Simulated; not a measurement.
Question: Cm II, configuration [Rn] 5f7 7s2. Calculated with a radial shooting solver on a logarithmic mesh with Libxc functionals: Dirac Kohn-Sham, PBE, spin-unpolarised, spherical densities, finite nucleus; open shells fill j = l - 1/2 first; Fermi nuclear charge, rms radius 5.8153 fm. Some entries of the table are withheld. Estimate them.

| orbital | occ. | eigenvalue (eV) | r(max) (bohr) |
|---|---|---|---|
| 1s1/2 | 2 | -128368.8 | 0.007512 |
| 2s1/2 | 2 | -24379.42 | 0.04546 |
| 2p1/2 | 2 | -23573.81 | 0.03201 |
| 2p3/2 | 4 | -18834.79 | 0.04148 |
| 3s1/2 | 2 | -6246.070 | 0.1286 |
| 3p1/2 | 2 | -5871.843 | 0.1186 |
| 3p3/2 | 4 | -4767.764 | 0.1373 |
| 3d3/2 | 4 | -4172.545 | 0.1053 |
| 3d5/2 | 6 | -3954.064 | 0.1102 |
| 4s1/2 | 2 | -1638.532 | 0.2856 |
| 4p1/2 | 2 | -1466.251 | 0.2810 |
| 4p3/2 | 4 | -1172.236 | 0.3167 |
| 4d3/2 | 4 | -897.7141 | 0.3038 |
| 4d5/2 | 6 | -844.4303 | 0.3138 |
| 4f5/2 | 6 | -482.9950 | 0.2643 |
| 4f7/2 | 8 | -468.6094 | 0.2686 |
| 5s1/2 | 2 | -378.6088 | 0.5867 |
| 5p1/2 | 2 | -309.3056 | 0.6007 |
| 5p3/2 | 4 | -236.1687 | 0.6732 |
| 5d3/2 | 4 | -134.2238 | 0.7193 |
| 5d5/2 | 6 | -123.3052 | 0.7425 |
| 6s1/2 | 2 | -63.1477 | 1.236 |
| 6p1/2 | 2 | -42.6017 | (1) |
| 6p3/2 | 4 | -30.6805 | (2) |
| 5f5/2 | 6 | -14.8644 | 0.9115 |
| 5f7/2 | 1 | -13.4723 | 0.9299 |
| 7s1/2 | 2 | -10.4743 | 3.088 |
| 6d3/2 | 0 | -9.1009 | 2.099 |
| 6d5/2 | 0 | -8.3593 | 2.213 |
| 7p1/2 | 0 | -6.7750 | 3.714 |
| 7p3/2 | 0 | -5.5790 | 4.282 |

Answer: 
(1) 6p1/2 r(max) (bohr): 1.341
(2) 6p3/2 r(max) (bohr): 1.541

Run time: the calculation behind this needed 0.31 s (wall time) on one thread (processor not recorded).
